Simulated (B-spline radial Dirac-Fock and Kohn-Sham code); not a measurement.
**Scattering functions of Rn⁸⁺**

System: radon as Rn⁸⁺ in the configuration 1s2 2s2 2p6 3s2 3p6 3d10 4s2 4p6 4d10 4f14 5s2 5p6 5d10.

Input file task.json (cfg lists n, l and occupation; rrms is the nuclear radius in fm):

```json
{"items": [{
  "Z": 86,
  "q": 8,
  "cfg": [[1, 0, 2], [2, 0, 2], [2, 1, 6], [3, 0, 2], [3, 1, 6], [3, 2, 10], [4, 0, 2], [4, 1, 6], [4, 2, 10], [4, 3, 14], [5, 0, 2], [5, 1, 6], [5, 2, 10]],
  "A": 222,
  "rrms": 5.6915,
  "do": ["scatter"],
  "s": [0.0, 0.05, 0.1, 0.15, 0.2, 0.25, 0.3, 0.35, 0.4, 0.45, 0.5, 0.6, 0.7, 0.8, 0.9, 1.0, 1.1, 1.2, 1.4, 1.6, 1.8, 2.0, 2.5, 3.0, 3.5, 4.0, 5.0, 6.0],
  "pz": [0, 0.1, 0.2, 0.3, 0.4, 0.5, 0.6, 0.8, 1.0, 1.2, 1.4, 1.6, 1.8, 2.0, 2.5, 3.0, 4.0, 5.0, 7.0, 10.0, 15.0, 20.0, 30.0, 40.0, 60.0, 100.0],
  "hv_scatter": [5000, 10000, 20000, 30000, 100000, 200000, 500000, 1000000]
}]}
```

Launch: `python xray_run.py task.json out`

These are calculated numbers from a radial atomic solver; the model is Dirac-Fock orbitals of the configuration average with a finite nucleus. f₀ is the Fourier transform of the spherical electron density, S the Waller-Hartree incoherent function, and s = sin θ/λ.

```csv
s (Å⁻¹),f₀,S
0,78.000,0.000
0.05,77.545,0.410
0.1,76.216,1.564
0.15,74.120,3.272
0.2,71.411,5.298
0.25,68.273,7.441
0.3,64.894,9.573
0.35,61.439,11.644
0.4,58.047,13.656
0.45,54.813,15.624
0.5,51.798,17.562
0.6,46.505,21.342
0.7,42.127,24.904
0.8,38.455,28.134
0.9,35.275,30.984
1,32.431,33.480
1.1,29.841,35.692
1.2,27.470,37.695
1.4,23.385,41.290
1.6,20.197,44.517
1.8,17.837,47.465
2,16.129,50.168
2.5,13.388,55.832
3,11.282,59.950
3.5,9.324,62.909
4,7.681,65.151
5,5.647,68.414
6,4.701,70.680
```

f₀ starts at the number of electrons, 78, and has fallen to half at s ≈ 0.79 Å⁻¹. The sum of ⟨r²⟩ over the electrons is 24.88 bohr².
